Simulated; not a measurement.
Start from `C[Si](C)(F)[GaH2]` and change one atom or group to get `C[Si](C)(N)F`.

PBE0-D4/def2-TZVP geometries, multiplicity 1. Each molecule was computed in one conformer, which needn't be the lowest.

Scalar relativity is left out up to krypton.

```
                                                                                  property  `C[Si](C)(F)[GaH2]`
                                            zero-point energy (PBE0-D4/def2-TZVP) / kJ/mol                236.1
                                                     HOMO energy (ωB97M-V/def2-TZVPP) / eV                -9.18
                                                        LUMO energy (PBE0/def2-TZVPP) / eV                -2.05
                                                     HOMO–LUMO gap (B3LYP/def2-TZVPP) / eV                 4.66
ideal-gas entropy at 298 K and 1 bar (rigid rotor, harmonic PBE0-D4/def2-TZVP) / J/(mol·K)                  403
                                            size of the dipole moment (PBE/def2-TZVPP) / D                 1.72
```

Question: Give the same properties after the change, and the shifts. (Estimate.)

Answer: The calculation gave: 
```
                                                                                  property  `C[Si](C)(N)F`  shift
                                            zero-point energy (PBE0-D4/def2-TZVP) / kJ/mol           270.6   34.5
                                                     HOMO energy (ωB97M-V/def2-TZVPP) / eV          -10.17  -0.99
                                                        LUMO energy (PBE0/def2-TZVPP) / eV            0.82   2.87
                                                     HOMO–LUMO gap (B3LYP/def2-TZVPP) / eV            7.93   3.27
ideal-gas entropy at 298 K and 1 bar (rigid rotor, harmonic PBE0-D4/def2-TZVP) / J/(mol·K)             357    -46
                                            size of the dipole moment (PBE/def2-TZVPP) / D            1.54  -0.18
```

With PBE0 the HOMO falls by 0.57 eV and the LUMO rises by 2.87 eV, so the gap widens by about 3.44 eV. PBE moves the HOMO by -0.17 eV and ωB97M-V by -0.99 eV. Dipoles are sizes alone; their direction can turn. Modes under 60 cm⁻¹, often nearly free rotors, make the harmonic entropy too high.

B3LYP here is the variant with VWN-RPA as its local correlation; programs differ in this.

Positive LUMOs are unbound, so they and the gaps depend on the basis.

Wall times of runs on species here (13 atoms): PBE0-D4/def2-TZVPP single point (2 runs), 2.6 to 3.8 s each on 2 to 4 threads, plus one NVIDIA H100 GPU for one of the runs; B97M-V/def2-TZVPP single point (2 runs), 3.9 to 6.5 s each on 2 to 4 threads, plus one NVIDIA H100 GPU for one of the runs; wB97M-V/def2-TZVPP single point (2 runs), 9 to 9.5 s each on 2 to 4 threads, plus one NVIDIA H100 GPU for one of the runs; PBE0-D4/def2-TZVP relaxation (2 runs), 37 to 46 s each on 2 to 4 threads, plus one NVIDIA H100 GPU for one of the runs; PBE0-D4/def2-TZVP vibrational analysis (2 runs), 1.8 to 2.5 min each on 2 to 4 threads, plus one NVIDIA H100 GPU for one of the runs. They ran on AMD EPYC 7R13 or Intel Xeon at 2.8 GHz. The hosts and some GPUs were shared, and the program was a development build.
